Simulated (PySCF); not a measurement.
## Spin-rotation constants: SMILES CO[SiH2]C[O][GeH3], C₂H₁₀GeO₂Si

Molfile (atoms numbered from 1):
```
C2H10GeO2Si
     RDKit          3D

 16 15  0  0  0  0  0  0  0  0999 V2000
    2.7950   -0.6613   -0.1312 C   0  0  0  0  0  0  0  0  0  0  0  0
    2.3316    0.5116    0.4719 O   0  0  0  0  0  0  0  0  0  0  0  0
    0.7775    1.0983    0.3157 Si  0  0  0  0  0  4  0  0  0  0  0  0
   -0.5220    0.0131    1.1671 C   0  0  0  0  0  0  0  0  0  0  0  0
   -1.7689    0.6373    0.9159 O   0  0  0  0  0  0  0  0  0  0  0  0
   -2.9646   -0.1425   -0.1557 Ge  0  0  0  0  0  4  0  0  0  0  0  0
    3.8937   -0.6889   -0.0654 H   0  0  0  0  0  0  0  0  0  0  0  0
    2.4067   -1.5686    0.3687 H   0  0  0  0  0  0  0  0  0  0  0  0
    2.5201   -0.7215   -1.2017 H   0  0  0  0  0  0  0  0  0  0  0  0
    0.7807    2.4509    0.9315 H   0  0  0  0  0  0  0  0  0  0  0  0
    0.3995    1.1805   -1.1334 H   0  0  0  0  0  0  0  0  0  0  0  0
   -0.4754   -1.0353    0.8076 H   0  0  0  0  0  0  0  0  0  0  0  0
   -0.3473   -0.0368    2.2575 H   0  0  0  0  0  0  0  0  0  0  0  0
   -4.1431    0.8347   -0.2000 H   0  0  0  0  0  0  0  0  0  0  0  0
   -2.3349   -0.3583   -1.5473 H   0  0  0  0  0  0  0  0  0  0  0  0
   -3.3541   -1.5049    0.4554 H   0  0  0  0  0  0  0  0  0  0  0  0
  1  2  1  0
  2  3  1  0
  3  4  1  0
  4  5  1  0
  5  6  1  0
  1  7  1  0
  1  8  1  0
  1  9  1  0
  3 10  1  0
  3 11  1  0
  4 12  1  0
  4 13  1  0
  6 14  1  0
  6 15  1  0
  6 16  1  0
M  END
```

The calculation used GIAO KT3/pcSseg-1 magnetisability, rotational g tensor and spin-rotation constants, non-relativistic, gas phase (PySCF). Geometry: PBE0-D3(BJ)/def2-SVP.

The calculation is non-relativistic, which matters for the atoms heavier than Zn.

Problem. Give the nuclear spin-rotation constants along the inertial axes (H = +C I·J) beside the isotropic shieldings.

Solution. Rotational constants 5.2195, 0.5971, 0.5728 GHz. A star marks the isotopologue with that one atom substituted, in its own axes.
| atom | isotope | Caa (kHz) | Cbb (kHz) | Ccc (kHz) | mean (kHz) | σ (ppm) |
| --- | --- | --- | --- | --- | --- | --- |
| H7 | 1H | 0.336 | -0.065 | -0.055 | 0.072 | 27.6 |
| H8 | 1H | -0.358 | -0.050 | 0.004 | -0.135 | 27.8 |
| H9 | 1H | -0.406 | -0.039 | -0.001 | -0.149 | 27.8 |
| H10 | 1H | -0.458 | 0.029 | -0.048 | -0.159 | 26.9 |
| H11 | 1H | -0.371 | -0.038 | 0.009 | -0.134 | 26.8 |
| H12 | 1H | -0.501 | 0.026 | -0.056 | -0.177 | 27.8 |
| H13 | 1H | -0.524 | -0.041 | 0.015 | -0.183 | 27.6 |
| H14 | 1H | -0.110 | -0.023 | -0.040 | -0.058 | 26.6 |
| H15 | 1H | -0.340 | -0.022 | -0.014 | -0.125 | 26.5 |
| H16 | 1H | -0.357 | -0.033 | -0.002 | -0.131 | 26.5 |
| C1 | 13C* | 1.209 | 0.085 | 0.132 | 0.476 | 127.5 |
| O2 | 17O* | -0.338 | -0.068 | -0.020 | -0.142 | 310.7 |
| Si3 | 29Si* | -2.808 | -0.353 | -0.360 | -1.174 | 390.0 |
| C4 | 13C* | 0.783 | 0.141 | 0.130 | 0.352 | 127.7 |
| O5 | 17O* | -0.373 | 0.000 | -0.017 | -0.130 | 356.4 |
| Ge6 | 73Ge* | -1.405 | -0.176 | -0.177 | -0.586 | 1397.9 |

For the geometry as given, no vibrational averaging.

Problem. How do the rotational constants and the g tensor change when H7, H8, H9, H10, H11, H12, H13, H14, H15, H16 are replaced by deuterium?

Solution. Constants 3.9926, 0.5447, 0.5221 GHz; g -0.0431, -0.0062, -0.0081, against -0.0560, -0.0068, -0.0089 before.

The PySCF run behind this (16 atoms in its input) took 65 s (wall time) on one thread of Arm Neoverse N1, with a peak memory of 0.9 GiB. The host was shared with other jobs.
